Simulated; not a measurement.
A set of 12 reactions (group exchange), with CCSD(T)/CBS values in kJ/mol:

| reaction | ΔE |
| --- | --- |
| `[OH][GeH2][SeH]` + `BC` → `B[CH2][GeH2][SeH]` + H₂O | 16.6 |
| `BOCCC` + `CCO` → `BCCO` + `CCCO` | 152.5 |
| `[GaH2][NH]B1CS1` + `C[SiH2]Cl` → `Cl[SiH2][CH2][GaH2]` + `NB1CS1` | 43.6 |
| `OC(S)(S)[SeH]` + `CC(O)F` → `CC(O)(F)[SeH]` + `OC(S)S` | -9.5 |
| `[SiH3][SiH2][SiH2][GeH2][SiH2][GeH3]` + `[SiH3][GeH3]` → `[GeH3][SiH2][GeH2][SiH2][GeH3]` + `[SiH3][SiH2][SiH3]` | 2.3 |
| `BB[SiH2]O` + GeH₄ → `O[SiH2][BH][GeH3]` + BH₃ | 35.4 |
| `C=CC#C[SeH]` + `[F][GeH]([F])[Cl]` → `[F][Ge]([F])([Cl])[SeH]` + `C#CC=C` | -96.6 |
| `[SiH3][SeH]` + `[InH3]` → `[SeH][InH2]` + SiH₄ | -71.1 |
| `[SiH3]C1[SiH2]N[SiH2]1` + `C=CBr` → `[SiH3]/C=C/Br` + `C1[SiH2]N[SiH2]1` | 14.1 |
| `C[NH][GaH][CH2]F` + CH₄ → `[CH3][GaH][CH2]F` + CH₃NH₂ | 70.3 |
| `C[O][AlH][Cl]` + `[SiH3]P` → `P[SiH2][AlH][Cl]` + CH₃OH | 130.2 |
| `Cl[SiH]1C=C1` + CH₄ → `C[SiH]1C=C1` + HCl | 105.3 |

Computed with an electronic-structure code on PBE0-D4/def2-TZVP structures; ΔE is electronic, products minus reactants. CBS: MP2 limit from def2 TZ/QZ plus the TZ coupled-cluster correction, frozen cores. This one scheme is used for every species. DFT in def2-TZVPP. B3LYP here is the variant with VWN-RPA as its local correlation; programs differ in this. def2 core potentials past Kr. For Br, Ga, Ge, In, Se outer-core shells are correlated without core-valence functions, which leaves a few kJ/mol of doubt a bond. Scalar relativity is left out up to krypton. One conformer a species, not always the lowest. Close contacts that the SMILES don't draw, and that count in the energies: Ga···Cl 2.78 Å in `Cl[SiH2][CH2][GaH2]`; H···B 1.34 Å in `BB[SiH2]O`.

Give the mean, mean absolute and largest difference (level minus CCSD(T)/CBS, kJ/mol) for: r2SCAN-D4, B3LYP-D4, ωB97X-V, ωB97M-V, B2PLYP, PBE, r2SCAN, B3LYP, SCS-MP2/def2-TZVPP, CCSD(T)/def2-TZVPP, HF/def2-QZVPP, MP2/def2-QZVPP, SCS-MP2/def2-QZVPP, CCSD/CBS(def2). (Estimate.)

The calculation gave: 
```tsv
level	mean	mean absolute	largest
r2SCAN-D4	2.7	5.3	21.8
B3LYP-D4	1.5	4.1	11.5
ωB97X-V	0.8	3.9	13.9
ωB97M-V	1.5	4.1	9.5
B2PLYP	2.4	5.7	16.2
PBE	0.7	9.3	32.7
r2SCAN	2.6	5.7	22.3
B3LYP	1.3	7.1	21.6
SCS-MP2/def2-TZVPP	2.7	5.4	13.1
CCSD(T)/def2-TZVPP	0.6	2.7	5.5
HF/def2-QZVPP	-1.7	16.4	-80.6
MP2/def2-QZVPP	3.1	3.5	11.3
SCS-MP2/def2-QZVPP	2.6	4.6	12.2
CCSD/CBS(def2)	-1.0	2.4	-13.3
```

The largest T1 diagnostic in the set is 0.014, for `[InH3]` (customary mark 0.02).

CCSD(T)/CBS is a level of theory with its own doubt, and the functionals carry their triple-zeta basis error, so these figures describe this set and don't rank the functionals.

Wall-clock times of runs on species here (2 to 20 atoms): PBE0-D4/def2-TZVPP single point (47 runs), 0.2 to 20 s each on 2 to 6 threads, plus one NVIDIA H100 GPU for 2 of the runs; B97M-V/def2-TZVPP single point (40 runs), 0.55 to 26 s each on 2 to 6 threads, plus one NVIDIA H100 GPU for 2 of the runs; MP2/def2-QZVPP single point (36 runs), 4.9 to 85 s each on 2 to 6 threads, plus one NVIDIA H100 GPU for 3 of the runs; PBE0-D4/def2-TZVP vibrational analysis (38 runs), 0.8 s to 8.5 min each on 2 to 4 threads, plus one NVIDIA H100 GPU for one of the runs. They ran on various AMD EPYC, Arm Neoverse and Intel Xeon processors (where recorded). Some hosts and some GPUs were shared, so the times are rough. The program was a development build.
